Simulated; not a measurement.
Reaction: HBOCl (SMILES [O]BCl, doublet) → HBOCl (SMILES Cl[B]O, doublet)
Each species at its own B3LYP-D3(BJ)/def2-TZVP minimum, one conformer.

Total energies in hartree. Open shells are spin-unrestricted; no spin-orbit coupling. Cores are frozen in correlated methods. No relativity.

| species | HF/cc-pV(T+d)Z | CCSD(T)/cc-pV(T+d)Z | HF/cc-pV(Q+d)Z | CCSD(T)/cc-pV(Q+d)Z | CCSD(T)/cc-pV(D+d)Z | CCSDT(Q)/cc-pV(D+d)Z |
|---|---|---|---|---|---|---|
| 1: HBOCl (SMILES [O]BCl, doublet) | -559.73004 | -560.25859 | -559.74097 | -560.31072 | -560.09052 | -560.09262 |
| 2: HBOCl (SMILES O[B]Cl, doublet) | -559.72446 | -560.26801 | -559.73574 | -560.32196 | -560.09462 | -560.09642 |

Task: Work out the isomerisation energy (enthalpy at 298 K, B3LYP-D3(BJ) rigid-rotor harmonic-oscillator terms) in kcal/mol: take Hartree-Fock from cc-pV(Q+d)Z, extrapolate the CCSD(T) correlation energy as X^-3 (X = 3, 4), and add CCSDT(Q) - CCSD(T) in cc-pV(D+d)Z. The further terms named in the bracket sum to +0.00273 hartree. 1 hartree = 627.51 kcal/mol.

Result: 
Species 1: correlation (64·(-0.56975) - 27·(-0.52855))/37 = -0.59981; step -0.00210; E1 = -559.74097 + (-0.59981) + (-0.00210) = -560.34288
Species 2: correlation (64·(-0.58622) - 27·(-0.54355))/37 = -0.61736; step -0.00180; E2 = -559.73574 + (-0.61736) + (-0.00180) = -560.35490
-1·E1 +1·E2 +0.00273 = -0.00929 hartree = -5.8 kcal/mol.
